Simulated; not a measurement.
The numbers below are computed, except where a source is named.
Rf3+, configuration [Rn] 5f14 7s1. Level of theory: scalar-relativistic Kohn-Sham, LB94 model potential, spin-polarised, spherical densities, finite nucleus; open shells are filled with parallel spins first (spin-orbit coupling, left out, can overturn this in heavy ions); Fermi nuclear charge, rms radius 5.95 fm (estimated from 0.836 A^(1/3) + 0.57 fm) (a radial shooting solver on a logarithmic mesh with Libxc functionals).

Radial electron density D(r) = 4 pi r^2 rho(r):

r (bohr),D(r) (e/bohr),spin D(r)
0.001222,54.14,0.00248
0.001423,63.33,0.00286
0.001656,73.53,0.00326
0.001944,85.26,0.00368
0.002263,97.12,0.00407
0.002634,109.4,0.00441
0.003091,122.2,0.00468
0.003599,133.7,0.00481
0.004189,143.8,0.00476
0.004916,152.0,0.00448
0.005723,156.7,0.00397
0.006663,157.9,0.00324
0.007757,155.5,0.00237
0.009103,149.9,0.00148
0.0106,143.1,0.000899
0.01234,137.3,0.000898
0.01448,135.5,0.00184
0.01685,140.4,0.00379
0.01962,153.0,0.00657
0.02302,173.0,0.00966
0.0268,193.5,0.0116
0.0312,208.7,0.0113
0.03633,212.5,0.00825
0.04263,202.1,0.00335
0.04963,184.4,0.000233
0.05777,170.4,0.00223
0.0678,171.3,0.0110
0.07893,187.5,0.0210
0.09189,205.6,0.0247
0.1078,206.9,0.0172
0.1255,184.5,0.00762
0.1461,153.6,0.0116
0.1701,137.8,0.0333
0.1996,145.9,0.0521
0.2324,158.2,0.0402
0.2706,149.9,0.0104
0.3175,115.6,0.00890
0.3696,80.07,0.0519
0.4303,61.49,0.0873
0.505,59.08,0.0660
0.5879,58.95,0.0330
0.6844,52.53,0.0678
0.7968,41.78,0.162
0.935,30.92,0.213
1.089,22.82,0.148
1.267,16.24,0.0439
1.487,10.42,0.0398
1.731,6.122,0.192
2.015,3.257,0.406
2.365,1.588,0.532
2.753,0.8036,0.482
3.205,0.3971,0.323
3.731,0.1726,0.160
4.379,0.05535,0.0541
5.098,0.01345,0.0134
5.935,0.002207,0.00220
6.964,0.0002013,0.000201

D(r) has 5 maxima, at r = 0.00650, 0.0352, 0.100, 0.240, 0.547 bohr, and minima at 0.0140, 0.0621, 0.173, 0.481 bohr, inside which lie 1.80, 10.64, 30.26, 63.53 electrons.

The calculation behind this needed 11 s of wall time on one thread (processor not recorded).
